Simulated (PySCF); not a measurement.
The aim was a calculation of HS2, doublet, geometry from GFN2-xTB with BHANDHLYP/cc-pVDZ, TDA run with PySCF.

The PySCF input:
```python
from pyscf import gto, scf, dft, tdscf

mol = gto.M(
    atom='''
S     0.917614   -0.437452   -0.023337
S    -0.813241    0.473630    0.021126
H    -1.669971   -0.578846    0.035370
''',
    basis='sto-3g',
    charge=0,
    spin=1,
    verbose=4,
)

mf = dft.UKS(mol)
mf.xc = 'bhandhlyp'
mf.kernel()
td = mf.TDA()
td.nstates = 5
td.kernel()
td.analyze()
```

It wrote (shortened):

```
PySCF version 2.14.0

[INPUT] verbose = 4
[INPUT] num. atoms = 3
[INPUT] num. electrons = 33
[INPUT] charge = 0
[INPUT] spin (= nelec alpha-beta = 2S) = 1
[INPUT] symmetry False subgroup None
[INPUT] Mole.unit = angstrom
[INPUT] Symbol           X                Y                Z      unit          X                Y                Z       unit  Magmom
[INPUT]  1 S      0.917614000000  -0.437452000000  -0.023337000000 AA    1.734039148067  -0.826664472643  -0.044100538569 Bohr   0.0
[INPUT]  2 S     -0.813241000000   0.473630000000   0.021126000000 AA   -1.536802763267   0.895030984378   0.039922354108 Bohr   0.0
[INPUT]  3 H     -1.669971000000  -0.578846000000   0.035370000000 AA   -3.155787825966  -1.093860408300   0.066839613026 Bohr   0.0

nuclear repulsion = 78.7455490236846
number of shells = 11
number of NR pGTOs = 57
number of NR cGTOs = 19
basis = sto-3g
ecp = {}

******** <class 'pyscf.dft.uks.UKS'> ********
method = UKS
initial guess = minao
damping factor = 0
level_shift factor = 0
DIIS = <class 'pyscf.scf.diis.CDIIS'>
diis_start_cycle = 1
diis_space = 8
diis_damp = 0
SCF conv_tol = 1e-09
SCF conv_tol_grad = None
SCF max_cycles = 50
direct_scf = True
direct_scf_tol = 1e-13
number electrons alpha = 17  beta = 16
XC library pyscf.dft.libxc version 7.1.2
    S. Lehtola, C. Steigemann, M. J. T. Oliveira, and M. A. L. Marques,  SoftwareX 7, 1–5 (2018)
XC functionals = bhandhlyp
    A. D. Becke,  J. Chem. Phys. 98, 1372 (1993)
    Defined through Gaussian implementation.
radial grids:
    Treutler-Ahlrichs [JCP 102, 346 (1995); DOI:10.1063/1.469408] (M4) radial grids

becke partition: Becke, JCP 88, 2547 (1988); DOI:10.1063/1.454033
pruning grids: <function nwchem_prune>
grids dens level: 3
symmetrized grids: False
atomic radii adjust function: <function treutler_atomic_radii_adjust>
small_rho_cutoff = 0
Set gradient conv threshold to 3.16228e-05
tot grids = 47568
init E= -787.788947158299

cycle= 1 E= -788.08259343169  delta_E= -0.294  |g|= 0.18  |ddm|= 1.82
cycle= 2 E= -788.107517725933  delta_E= -0.0249  |g|= 0.141  |ddm|= 0.772
cycle= 3 E= -788.127556962877  delta_E= -0.02  |g|= 0.0158  |ddm|= 0.313
cycle= 4 E= -788.128442729108  delta_E= -0.000886  |g|= 0.0105  |ddm|= 0.0769
cycle= 5 E= -788.128786649414  delta_E= -0.000344  |g|= 0.00213  |ddm|= 0.0611
cycle= 6 E= -788.128806803908  delta_E= -2.02e-05  |g|= 0.000326  |ddm|= 0.019
cycle= 7 E= -788.128807092362  delta_E= -2.88e-07  |g|= 0.000119  |ddm|= 0.00167
cycle= 8 E= -788.128807139252  delta_E= -4.69e-08  |g|= 2.23e-05  |ddm|= 0.000846
cycle= 9 E= -788.128807140249  delta_E= -9.97e-10  |g|= 4.71e-06  |ddm|= 0.000116
Extra cycle  E= -788.128807140292  delta_E= -4.22e-11  |g|= 2.67e-06  |ddm|= 1.75e-05
converged SCF energy = -788.128807140292  <S^2> = 0.75076088  2S+1 = 2.0007607

******** <class 'pyscf.tdscf.uks.TDA'> for <class 'pyscf.dft.uks.UKS'> ********
nstates = 5
deg_eia_thresh = 1.000e-03
wfnsym = None
conv_tol = 1e-05
eigh lindep = 1e-12
eigh level_shift = 0
eigh max_cycle = 100

Excitation energies (eV)
[0.80393953 5.13064505 5.26115197 6.19911586 6.58877726]

** Excitation energies and oscillator strengths **
Excited State   1:      0.80394 eV   1542.21 nm  f=0.0000
      16b ->   17b     -0.99501
Excited State   2:      5.13065 eV    241.65 nm  f=0.0595
      15a ->   18a     -0.19002
      14b ->   18b     -0.14392
      15b ->   17b      0.96129
Excited State   3:      5.26115 eV    235.66 nm  f=0.0055
      13b ->   17b      0.13143
      14b ->   17b     -0.98669
Excited State   4:      6.19912 eV    200.00 nm  f=0.0000
      16a ->   18a     -0.68546
      16b ->   18b      0.72531
Excited State   5:      6.58878 eV    188.17 nm  f=0.0027
      17a ->   18a      0.99222

** Transition electric dipole moments (AU) **
state          X           Y           Z        Dip. S.      Osc.
  1        -0.0008      0.0002     -0.0360      0.0013      0.0000
  2         0.6128     -0.3125     -0.0157      0.4734      0.0595
  3        -0.0047      0.0011     -0.2056      0.0423      0.0055
  4         0.0012     -0.0175     -0.0001      0.0003      0.0000
  5         0.0030     -0.0007      0.1295      0.0168      0.0027

** Transition velocity dipole moments (imaginary part, AU) **
state          X           Y           Z        Dip. S.      Osc.
  1        -0.0002      0.0000     -0.0086      0.0001      0.0017
  2        -0.0570      0.0501      0.0016      0.0058      0.0204
  3        -0.0013      0.0003     -0.0571      0.0033      0.0112
  4         0.0014      0.0050     -0.0000      0.0000      0.0001
  5        -0.0012      0.0003     -0.0502      0.0025      0.0070

** Transition magnetic dipole moments (imaginary part, AU) **
state          X           Y           Z
  1         0.8634     -0.3539     -0.0217
  2         0.0004     -0.0001      0.0156
  3        -0.5255     -1.0208      0.0068
  4         0.0006     -0.0001      0.0240
  5         0.0361      0.0317     -0.0007
```

**Question.** Find the mistake and give the fix.

**Answer.** A minimal basis was used for excited states. The run ends without an error and gives excitation energies of 0.80, 5.13, 5.26, 6.20, 6.59 eV, where the correct input gives 1.10, 4.21, 4.75, 4.81, 4.92 eV. Mend: cc-pVDZ.
```diff
 ''',
-    basis='sto-3g',
+    basis='cc-pvdz',
     charge=0,
```
